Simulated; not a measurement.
`CC[Si]SC` + `C#CO` → `C#COCC` + `CS[SiH]`  (substitution at a C–Si bond)

Program: an electronic-structure code. Geometries: PBE0-D4/def2-TZVP. ΔE: electronic, gas phase. CBS: MP2 limit from def2 TZ/QZ plus the TZ coupled-cluster correction, frozen cores. This one scheme is used for every species. Functionals use def2-TZVPP. B3LYP here is the variant with VWN-RPA as its local correlation; programs differ in this. One conformer a species, not always the lowest.

`CC[Si]SC`:

```xyz
13

C     0.683   -1.580   -0.139
C     0.031   -0.792    1.004
Si    1.205    0.626    1.516
S     0.631    2.198    0.216
C    -0.800    1.756   -0.809
H     1.684   -1.931    0.133
H     0.093   -2.461   -0.404
H     0.794   -0.971   -1.040
H    -0.969   -0.455    0.719
H    -0.087   -1.448    1.873
H    -1.691    1.640   -0.193
H    -0.616    0.841   -1.369
H    -0.957    2.577   -1.509
```

`C#CO`:

```xyz
5

C    -0.043    1.104   -0.130
C     0.045   -0.054    0.160
O     0.160   -1.291    0.547
H    -0.123    2.130   -0.394
H    -0.038   -1.889   -0.183
```

`C#COCC`:

```xyz
11

C     1.617    1.932    0.272
C     0.522    1.455    0.398
O    -0.662    0.969    0.552
C    -0.986   -0.145   -0.313
C    -0.200   -1.378    0.045
H     2.580    2.368    0.172
H    -2.056   -0.287   -0.169
H    -0.805    0.166   -1.346
H     0.871   -1.200   -0.065
H    -0.402   -1.683    1.073
H    -0.481   -2.197   -0.621
```

`CS[SiH]`:

Z-matrix (Å, degrees):
```
C
S 1 1.812
H 1 1.090 2 110.6
H 1 1.090 2 108.9 3 -120.6
H 1 1.090 2 108.9 3 120.6
Si 2 2.094 1 103.9 3 -0.0
H 6 1.525 2 89.2 1 -180.0
```

CCSD(T)/CBS gives +41.3 kJ/mol.

Problem. Another level gave +35.2 kJ/mol. Which?
A. B3LYP/def2-TZVPP
B. r2SCAN/def2-TZVPP
C. PBE-D4/def2-TZVPP
D. MP2/def2-TZVPP

Solution. B. r2SCAN 35.2, MP2/def2-TZVPP 44.3, PBE-D4 40.0, B3LYP 27.1 kJ/mol.

Largest T1 diagnostic among the species: 0.016.

The D4 term adds +8.6 kJ/mol with B3LYP and +4.9 kJ/mol with PBE0; it sums over pairs of atoms, weighted by their polarisabilities, and B3LYP, whose exchange is more repulsive, gets the larger term. In def2-TZVPP, CCSD(T) changes the Hartree–Fock value by +19.3 kJ/mol (the triples alone add +1.6 kJ/mol) and MP2 changes it by +25.5 kJ/mol.

CCSD(T)/CBS has its own doubt, a few kJ/mol and more with outer-core shells, so smaller differences from it don't rank the levels.

Wall-clock times of runs on species here (5 to 13 atoms): PBE-D4/def2-TZVPP single point (4 runs), 0.5 to 3 s each; PBE0-D4/def2-TZVPP single point (4 runs), 0.45 to 3.3 s each; PBE0-D4/def2-TZVP relaxation (4 runs), 3.5 to 28 s each; CCSD(T)/def2-TZVPP single point (4 runs), 2.7 s to 3.3 min each; PBE0-D4/def2-TZVP vibrational analysis (3 runs), 10 s to 3.1 min each. They ran on 4 threads of various Arm Neoverse and Intel Xeon processors. The hosts were shared with other jobs. The program was a development build.
